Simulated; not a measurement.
Two members of one family (Series GaH2X), computed with an electronic-structure code in the gas phase. The two geometries come from different levels. Binding counts from free atoms in the multiplicity of their measured ground term, without zero-point energy. A dash marks a value that wasn't run or was left out as unsound. The structures are stationary points that may keep the symmetry of their start. Remarks come from the PBE and PBE0 runs and from stability tests at other levels; not every state was tested. HOMO above LUMO (over both spins in singlets and doublets, within one spin in higher multiplets; at PBE or PBE0), or a gap under 0.15 eV within one spin, warns that the state may not be the lowest or that an electron is smeared out.

First: GaH2(NCO) (singlet, charge 0, B3LYP-D4/def2-SVP geometry).

```csv
atom,x (Å),y (Å),z (Å)
Ga1,-1.250,0.305,-0.121
H2,-2.218,-0.508,0.789
H3,-1.570,1.425,-1.158
N4,0.529,-0.111,0.056
C5,1.688,-0.410,0.164
O6,2.821,-0.701,0.270
```

```json
{"level": "PBE-D4/def2-TZVP", "HOMO (eV)": "-6.78", "LUMO (eV)": "-2.75", "gap (eV)": "4.04", "vertical IE (eV)": "9.95", "vertical triplet (eV)": "4.21", "binding per atom (eV)": "4.10"}
{"level": "r2SCAN-D4/def2-TZVP", "HOMO (eV)": "-7.07", "LUMO (eV)": "-2.46", "gap (eV)": "4.61", "vertical IE (eV)": "10.07", "vertical triplet (eV)": "4.30", "binding per atom (eV)": "3.96"}
{"level": "B3LYP-D4/6-31G", "HOMO (eV)": "-7.67", "LUMO (eV)": "-2.19", "gap (eV)": "5.49", "vertical IE (eV)": "–", "vertical triplet (eV)": "–", "binding per atom (eV)": "3.70"}
{"level": "PBE0-D4/def2-TZVP", "HOMO (eV)": "-8.12", "LUMO (eV)": "-1.97", "gap (eV)": "6.15", "vertical IE (eV)": "10.27", "vertical triplet (eV)": "4.63", "binding per atom (eV)": "3.93"}
{"level": "r2SCAN0-D4/def2-TZVP", "HOMO (eV)": "-8.33", "LUMO (eV)": "-1.79", "gap (eV)": "6.54", "vertical IE (eV)": "–", "vertical triplet (eV)": "–", "binding per atom (eV)": "3.81"}
```

Second: GaH2Me (singlet, charge 0, PBE0-D4/def2-TZVP geometry).

| atom | x (Å) | y (Å) | z (Å) |
| --- | --- | --- | --- |
| Ga1 | -0.4387 | 0.5085 | -0.8220 |
| H2 | -0.7608 | -0.2653 | -2.1533 |
| H3 | -0.8196 | 2.0325 | -0.7195 |
| C4 | 0.3970 | -0.4231 | 0.6952 |
| H5 | -0.3865 | -0.9151 | 1.2818 |
| H6 | 0.9233 | 0.2636 | 1.3593 |
| H7 | 1.0852 | -1.2012 | 0.3585 |

Question: Estimate the same table for the second.

Answer: 
```
               level  HOMO (eV)  LUMO (eV)  gap (eV)  vertical IE (eV)  vertical triplet (eV)  binding per atom (eV)
    PBE-D4/def2-TZVP      -6.81      -2.19      4.62                 –                      –                   3.09
 r2SCAN-D4/def2-TZVP      -7.08      -1.87      5.21             10.19                   4.57                   3.10
      B3LYP-D4/6-31G      -7.67      -1.59      6.08                 –                      –                   3.10
   PBE0-D4/def2-TZVP      -8.03      -1.38      6.65             10.30                   4.80                   3.08
r2SCAN0-D4/def2-TZVP      -8.21      -1.19      7.02                 –                      –                   3.09
```

Remarks: gap within one spin near zero at PBE or PBE0 (+1 doublet), HOMO above LUMO (+1 doublet), gap within one spin near zero at PBE or PBE0 (triplet), HOMO above LUMO (triplet).

Wall-clock times: B3LYP-D4/6-31G single point (2 runs, 6 to 7 atoms), 0.45 to 0.86 s each; PBE-D4/def2-TZVP single point (4 runs, 6 to 7 atoms), 0.45 to 1.8 s each; r2SCAN0-D4/def2-TZVP single point (2 runs, 6 to 7 atoms), 1 to 1.8 s each; PBE0-D4/def2-TZVP single point (6 runs, 6 to 7 atoms), 0.75 to 3 s each; r2SCAN-D4/def2-TZVP single point (6 runs, 6 to 7 atoms), 0.85 to 3.6 s each; PBE0-D4/def2-TZVP relaxation (7 atoms), 3.3 s; B3LYP-D4/def2-SVP relaxation (6 atoms), 5.5 s. They ran on 4 threads of AMD EPYC 7B13 or Intel Xeon at 2.6 GHz. Launch command: `dft run in.yaml --threads 4 --pin off --events-out ev --progress --plain --max-ram 3916MiB`. This isn't a like-for-like benchmark. The hosts were shared with other jobs. The program was a development build.
